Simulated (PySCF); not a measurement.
## At³⁺ (astatine, charge +3): UHF calculation

Configuration: [Xe] 4f14 5d10 6s2 6p2, high-spin 3P determinant. Calculation: PySCF 2.14, in def2-SVP with the def2 core potential (60 electrons) (4s4p2d, 26 functions); scalar relativity through the core potential.

```json
{
  "Total energy": "-259.375503 hartree",
  "One-electron energy": "-427.8626 hartree",
  "Hartree (Coulomb) energy": "186.0139 hartree",
  "Exchange energy": "-17.5268 hartree",
  "⟨S²⟩": "2.0050",
  "⟨L²⟩": "2.012",
  "Sum of ⟨r⟩": "26.71 bohr",
  "Sum of ⟨r²⟩": "40.61 bohr²",
  "Traceless quadrupole moment −½Σ⟨3z² − r²⟩ along its main axis": "2.34 e·bohr²",
  "Time after the integrals": "0.06 s of wall time on 1 thread of Neoverse-V2 (shared host)"
}
```

| shell | electrons | mean orbital energy (eV) | spread (eV) | rms radius, mean of both spins (bohr) |
| --- | --- | --- | --- | --- |
| 5s α | 1 | -243.04 | 0 | 0.851 |
| 5s β | 1 | -242.41 | 0 | 0.851 |
| 5p α | 3 | -169.19 | 0.276 | 0.960 |
| 5p β | 3 | -168.66 | 0.888 | 0.960 |
| 5d α | 5 | -79.820 | 0.590 | 1.19 |
| 5d β | 5 | -79.279 | 1.030 | 1.19 |
| 6s α | 1 | -54.370 | 0 | 1.99 |
| 6s β | 1 | -49.288 | 0 | 1.99 |
| 6p α | 2 | -37.520 | 0 | 2.40 |

Energies and moments cover only the electrons outside the core potential. Spin-orbit coupling is strong in this species (close to jj coupling), so the high-spin LS determinant is a model state, not a physical level.
